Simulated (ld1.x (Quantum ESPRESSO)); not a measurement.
# What the settings do to the TM potential of Rn

Base potential:

| Quantity | Value |
| --- | --- |
| Element | radon (Rn) |
| Generator | ld1.x (Quantum ESPRESSO) 7.5 |
| Type | norm-conserving Troullier–Martins (Kleinman–Bylander form) |
| Functional | PBE |
| Relativity | scalar-relativistic |
| Frozen core | [Xe] 4f14 |
| Valence charge | 18 |
| Reference configuration | 5d10 6s2 6p5.5 (charge +0.5) |
| Partial waves | 6s (bound): rc 1.60 bohr; 6p (bound): rc 2.10 bohr; 5d (bound): rc 1.35 bohr |
| Local potential | the d channel |
| Core correction | none |

All-electron outer shells of the reference configuration (PBE, scalar-relativistic, ld1.x):

```json
{"shell": "5s", "level (eV)": "-206.20", "outermost node (bohr)": "0.42", "outermost maximum (bohr)": "0.72"}
{"shell": "5p", "level (eV)": "-132.33", "outermost node (bohr)": "0.45", "outermost maximum (bohr)": "0.81"}
{"shell": "5d", "level (eV)": "-50.80", "outermost node (bohr)": "0.48", "outermost maximum (bohr)": "0.94"}
{"shell": "6s", "level (eV)": "-26.21", "outermost node (bohr)": "0.90", "outermost maximum (bohr)": "1.64"}
{"shell": "6p", "level (eV)": "-11.72", "outermost node (bohr)": "1.04", "outermost maximum (bohr)": "2.06"}
```

Cutoffs, loose and tight: the cutoffs (Ry, on a coarse ladder) from which the occupation-weighted sum of valence levels, in a spherical-Bessel basis at the reference potential, stays within 10 and 1 mRy of its value at 400 Ry. They do not see the model core or the augmentation charge, which bear on the density cutoff. Test errors are all-electron minus pseudo excitation energies from the reference, over the configurations 5d10 6s2 6p6; 5d10 6s2 6p5; 5d10 6s2 6p4; 5d10 6s1 6p6; 5d10 6s2 6p2; 5d10 6s2 6p3; 5d9 6s2 6p6. A dash means not determined; rows that change the core or the reference have their own tests. The largest error is taken over the tests solved by every variant that gives reliable tests at all: 5d10 6s1 6p6; 5d10 6s2 6p3; 5d10 6s2 6p4; 5d10 6s2 6p5; 5d10 6s2 6p6.

A true bound ghost makes a file unfit for plane-wave use even where its test errors are small: the radial tests pick states by their node count and pass the ghost by. Where a test does run into it, the solver fails or the error is huge.

Cutoffs are not given where the Bessel-basis levels miss the radial ones by over 6 mRy, ghosts where they miss by over 20 mRy; a channel whose overlap is not positive is not tested.

| change | outcome | cutoff, loose | cutoff, tight | bound ghosts | largest test error (meV) |
| --- | --- | --- | --- | --- | --- |
| base | generated | 70 Ry | 120 Ry | s, p | -38 |
| wave 6s (bound): rc 1.60 bohr becomes 6s (bound): rc 1.08 bohr | generated | – | – | s, p | -47 |
| wave 6s (bound): rc 1.60 bohr becomes 6s (bound): rc 1.18 bohr | generated | 180 Ry | 260 Ry | s, p | -46 |
| wave 6s (bound): rc 1.60 bohr becomes 6s (bound): rc 1.40 bohr | generated | 90 Ry | 160 Ry | s, p | -41 |
| wave 6s (bound): rc 1.60 bohr becomes 6s (bound): rc 1.54 bohr | generated | 70 Ry | 120 Ry | s, p | -39 |
| wave 6s (bound): rc 1.60 bohr becomes 6s (bound): rc 1.76 bohr | generated | 70 Ry | 120 Ry | s, p | -38 |
| wave 6s (bound): rc 1.60 bohr becomes 6s (bound): rc 1.92 bohr | generated | 70 Ry | 110 Ry | s, p | -38 |
| wave 6s (bound): rc 1.60 bohr becomes 6s (bound): rc 2.00 bohr | generated | 70 Ry | 110 Ry | s, p | -38 |
| wave 6s (bound): rc 1.60 bohr becomes 6s (bound): rc 2.24 bohr | generated | 70 Ry | 110 Ry | s, p | -37 |
| wave 6s (bound): rc 1.60 bohr becomes 6s (bound): rc 2.44 bohr | generated | 70 Ry | 110 Ry | s, p | -57 |

Reading the sweep of the s radius (base included, trends over the rows without a ghost): Bound ghosts are found at 1.08, 1.18, 1.4, 1.54, 1.6, 1.76, 1.92, 2, 2.24, 2.44 bohr. Every judged row has one, so this setting neither creates nor removes them.

Cost: 10 timed runs behind this took 2 to 3.5 s of wall time each (median 2.4 s), on one thread (processor not recorded).
